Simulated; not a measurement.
Exchange energies: the exact (Fock) value of the Kohn-Sham orbitals and density-functional approximations, as 100 (|E| - |E exact|)/|E exact|, negative where the magnitude is too small. Species: No84+ [Ar]; C2+ [He] 2s2; N4+ [He] 2s1. Method: non-relativistic Kohn-Sham, exchange-only PBE, spin-polarised, spherical densities, point nucleus; computed with a radial shooting solver on a logarithmic mesh with Libxc functionals. Every spin shell is full or empty, so the densities are truly spherical. Functionals are evaluated on that one density, not self-consistently.

functional          No84+       C2+       N4+
exact (hartree)  -226.631  -4.30142  -4.66343
LDA                 -6.28    -12.83    -13.28
PBEsol              -2.71     -5.26     -5.59
revPBE              -0.01     +0.29     +0.02
RPBE                +0.07     +0.63     +0.30
PW91                +0.11     -0.60     -0.98
WC                  -1.02     -3.00     -3.31
AM05                -5.56    -10.12    -10.38
B86b                +0.22     -0.07     -0.39
APBE                +0.61     +0.64     +0.27
TPSS                +0.14     +0.51     +0.37
MS2                 -0.18     +0.58     +0.42
Tao-Mo              -0.42     +0.67     +0.49
TASK                -2.62     -2.72     -1.60
MVS                 -0.14     -0.54     -0.27

Time and hardware: 3 timed runs behind this took 0.12 to 0.16 s of wall time each, on one thread (processor not recorded).
